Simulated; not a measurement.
Reactions of C2H5BOSe (`C[Se]B1CO1`).

Program: an electronic-structure code. Geometries: PBE0-D4/def2-TZVP. ΔE: electronic, gas phase. CCSD(T)/CBS is the MP2 limit (def2-TZVPP, def2-QZVPP) plus CCSD(T) − MP2 in def2-TZVPP, frozen cores. This one scheme is used for every species. Functionals use def2-TZVPP. For As, Se outer-core shells are correlated without core-valence functions, which leaves a few kJ/mol of doubt a bond. Scalar relativity is left out up to krypton. Each species was taken in one conformer, which may not be the lowest. Close contacts that the SMILES don't draw, and that count in the energies: O···B 1.75 Å in `BC(C)=O`.

```csv
reaction,CCSD/CBS(def2) (eV),PBE-D4 (eV),PBE0-D4 (eV),HF/CBS(def2) (eV),CCSD(T)/CBS(def2) (eV)
`C[Se]B1CO1` + PH₃ → `C[Se]P` + `B1CO1`,0.44,0.45,0.46,0.39,0.45
`C[Se]B1CO1` → `OB1CC[Se]1`,-1.57,-1.44,-1.55,-1.52,-1.56
`C[Se]B1CO1` → `CB(O)C=[Se]`,-0.79,-0.59,-0.59,-0.79,-0.81
`C[Se]B1CO1` + `BC(C)=O` → `BB1CO1` + `C[Se]C(C)=O`,0.68,0.65,0.70,0.53,0.71
`C[Se]B1CO1` + `[Cl][AlH][Cl]` → `C[Se][Al]([Cl])[Cl]` + `B1CO1`,-0.56,-0.48,-0.52,-0.57,-0.55
`C[Se]B1CO1` + arsine → `C[Se][AsH2]` + `B1CO1`,0.30,0.32,0.32,0.22,0.31
`C[Se]B1CO1` + NH₃ → `NB1CO1` + `C[SeH]`,-0.38,-0.34,-0.38,-0.59,-0.33
`C[Se]B1CO1` + acetylene → `C#C[Se]C` + `B1CO1`,0.98,0.91,0.94,0.91,0.98
`C[Se]B1CO1` → `C=CB(O)[SeH]`,-1.35,-1.10,-1.16,-1.52,-1.33
`C[Se]B1CO1` + H₂S → `SB1CO1` + `C[SeH]`,0.00,-0.04,-0.04,-0.09,0.01
```

Largest T1 diagnostic: 0.017, for `BC(C)=O`.

Wall times of runs on species here (3 to 11 atoms): PBE-D4/def2-TZVPP single point (21 runs), 0.2 to 3 s each; CCSD(T)/def2-QZVPP single point (6 runs), 8 s to 2.5 min each; MP2/def2-QZVPP single point (15 runs), 5.5 to 31 s each; PBE0-D4/def2-TZVP vibrational analysis (16 runs), 2.9 s to 2.9 min each. They ran on 2 to 4 threads of various AMD EPYC, Arm Neoverse and Intel Xeon processors (where recorded). Some hosts were shared, and the program was a development build.
